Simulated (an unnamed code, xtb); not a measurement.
Relative energy of two isomers of C5H6BrClO

Structure I: `O=C1CC[C@](Cl)(Br)C1`, a singlet. Structure II: `ClC1=COC[C@H](Br)C1`, a singlet. Both are isolated molecules in the gas phase, relaxed with B3LYP-D3(BJ)/def2-SVP; the shapes shown needn't be the lowest conformers.

I (Å):

```xyz
14

C    -1.8910    1.3821    0.6945
C    -0.6544    2.2056    0.3198
C     0.2684    1.2216   -0.4134
C    -0.0907   -0.1384    0.2013
C    -1.6037   -0.0931    0.3760
Br    0.5117   -1.6374   -0.9168
Cl    0.6820   -0.2695    1.8374
O    -2.9196    1.8092    1.1457
H    -0.9386    3.0896   -0.2690
H    -0.2011    2.5644    1.2582
H     1.3398    1.4386   -0.3210
H     0.0175    1.1829   -1.4850
H    -1.9975   -0.7791    1.1356
H    -2.0922   -0.3230   -0.5867
```

II (Å):

```yaml
atoms:
  - { symbol: C, position_ang: [-1.3604, -0.9877, 0.5027] }
  - { symbol: C, position_ang: [-0.3199, -1.2149, -0.3143] }
  - { symbol: C, position_ang: [0.1621, 1.0790, -0.4576] }
  - { symbol: C, position_ang: [-0.4271, 1.2653, 0.9333] }
  - { symbol: C, position_ang: [-1.6364, 0.3498, 1.1255] }
  - { symbol: Br, position_ang: [0.9576, 0.8905, 2.2976] }
  - { symbol: Cl, position_ang: [-2.4468, -2.2889, 0.9248] }
  - { symbol: O, position_ang: [0.5536, -0.2576, -0.7154] }
  - { symbol: H, position_ang: [-0.0788, -2.2014, -0.7129] }
  - { symbol: H, position_ang: [1.0526, 1.7018, -0.6082] }
  - { symbol: H, position_ang: [-0.6124, 1.3790, -1.1918] }
  - { symbol: H, position_ang: [-0.6907, 2.3180, 1.0912] }
  - { symbol: H, position_ang: [-1.8659, 0.2317, 2.1948] }
  - { symbol: H, position_ang: [-2.5251, 0.8193, 0.6637] }
```

Quicker runs give these differences E(II) − E(I): GFN2-xTB +31.9 kJ/mol; HF/STO-3G +58.4 kJ/mol (at GFN2-xTB geometries); r2SCAN-D4/def2-SVP +71.4 kJ/mol (at GFN2-xTB geometries).

Task: Estimate E(II) − E(I) at the level CCSD(T)/def2-SVP + ΔMP2/def2-TZVPP.

Result: Calculated at CCSD(T)/def2-SVP + ΔMP2/def2-TZVPP: E(II) − E(I) = +71.9 kJ/mol, so structure I lies lower.

How the difference moves with the method:

```
                             level               geometry  E(II) − E(I) (kJ/mol)  departure from the last row (kJ/mol)  job, with rough time for the two
                          GFN2-xTB               GFN2-xTB                   +31.9                                 −40.0                      optimisation
                         HF/STO-3G               GFN2-xTB                   +58.4                                 −13.4              single point, 0.56 s
                r2SCAN-D4/def2-SVP               GFN2-xTB                   +71.4                                  −0.5               single point, 4.2 s
             B3LYP-D3(BJ)/def2-SVP  B3LYP-D3(BJ)/def2-SVP                   +66.1                                  −5.8                optimisation, 46 s
                       HF/def2-SVP  B3LYP-D3(BJ)/def2-SVP                   +69.4                                  −2.5           part of the CCSD(T) run
                      MP2/def2-SVP  B3LYP-D3(BJ)/def2-SVP                   +87.8                                 +15.9           part of the CCSD(T) run
                  CCSD(T)/def2-SVP  B3LYP-D3(BJ)/def2-SVP                   +79.0                                  +7.1                      single point
CCSD(T)/def2-SVP + ΔMP2/def2-TZVPP  B3LYP-D3(BJ)/def2-SVP                   +71.9                                                   single point, 2.5 min
```

As drawn, II has 1 C=C, 2 C–O in place of 1 C=O, 2 C–C. Structure I has a 5-membered ring, II a 6-membered ring.

The levels shown agree on the order. The largest departure from CCSD(T)/def2-SVP + ΔMP2/def2-TZVPP is that of GFN2-xTB, 40.0 kJ/mol. The last row adds to CCSD(T) the change of the MP2 difference between the two basis sets, here −7.1 kJ/mol.

With thermal terms from frequencies at re-optimised GFN2-xTB minima (ideal gas, soft modes damped towards free rotors, one conformer each, 298.15 K, 1 atm): on the last row, ΔE + ΔZPE = +74.4, ΔH = +73.6, ΔG = +75.0 kJ/mol.

The correlated steps freeze 20 core orbitals; the filled d shell of Br is correlated, in a basis made for valence electrons. Run with the unnamed code, xtb 6.7.1; the last row on 4 threads of Arm Neoverse V2 on a shared host.

Wall times with 14 atoms in the input: unnamed code (10 runs), 0.28 to 66 s each. They ran on 4 threads of Arm Neoverse V2. The machines were shared, so the times are rough. The unnamed code was a development build.
